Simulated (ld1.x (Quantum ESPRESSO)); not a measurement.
**Transferability test, ultrasoft potential for scandium (Sc)**

* Element: scandium
* Generator: ld1.x (Quantum ESPRESSO) 7.5
* Type: ultrasoft
* Functional: LDA (PZ)
* Relativity: fully relativistic
* Frozen core: [Ne]
* Valence charge: 11
* Reference configuration: 3s2 3p6 3d1 4s2 4p0
* Partial waves: 3s (bound): rcut 1.40, rcutus 1.45 bohr; 4s (bound): rcut 1.40, rcutus 1.45 bohr; 3p (bound): rcut 1.60, rcutus 1.95 bohr; 4p (bound, empty): rcut 1.60, rcutus 1.95 bohr; 3d (bound): rcut 2.10, rcutus 2.30 bohr; 3d channel at 3.9 Ry: rcut 2.10, rcutus 2.30 bohr; 4f channel at 0.25 Ry: rcut 1.95, rcutus 2.30 bohr; 4f channel at 1.85 Ry: rcut 1.95, rcutus 2.30 bohr
* Local potential: all-electron potential smoothed inside 1.30 bohr (lloc = -1)
* Core correction: Bessel-smoothed model core inside 0.75 bohr
* Augmentation charge: PSQ, inside the norm-conserving radii

Open shells are filled in proportion to 2j + 1 (rel_dist='average').

Energies are relative to the spin-unpolarised reference configuration 3s2 3p6 3d1 4s2 4p0; without spin polarisation the order of configurations can differ from experiment.

Its overlap operator is not positive definite in a basis up to 400 Ry (lowest eigenvalue p1/2 -0.83, p3/2 -0.77, f5/2 -1.31, f7/2 -1.37), so the file is unfit for use: the generalised eigenproblem breaks down once the basis is large enough, and its test numbers describe a broken file.

```
valence configuration  charge  ΔE all-electron (eV)  error AE − PS (meV)
  3s2 3p6 3d1 4s1 4p0      +1                 7.067                 -2.6
  3s2 3p6 3d1 4s0 4p0      +2                20.028                  -22
  3s2 3p6 3d0 4s0 4p0      +3                45.118                 -3.8
3s2 3p6 3d1 4s1.5 4p0    +0.5                 2.824                 -0.5
  3s2 3p6 3d0 4s2 4p0      +1                 8.608                 -114
  3s2 3p6 3d1 4s1 4p1       0                 2.841                 -0.2
  3s2 3p6 3d2 4s0 4p0      +1                 7.720                  -73
```

Levels in the configuration 3s2 3p6 3d2 4s0 4p0:

| level | all-electron (eV) | pseudo (eV) |
| --- | --- | --- |
| 3s j=1/2 | -57.618 | -57.710 |
| 3p j=1/2 | -36.995 | -37.108 |
| 3p j=3/2 | -36.493 | -36.608 |
| 3d j=3/2 | -7.195 | -7.165 |
| 3d j=5/2 | -7.168 | -7.141 |

The ghost test of this file was not conclusive.

Run time: the calculation behind this needed 4.5 s of wall time on one thread (processor not recorded).
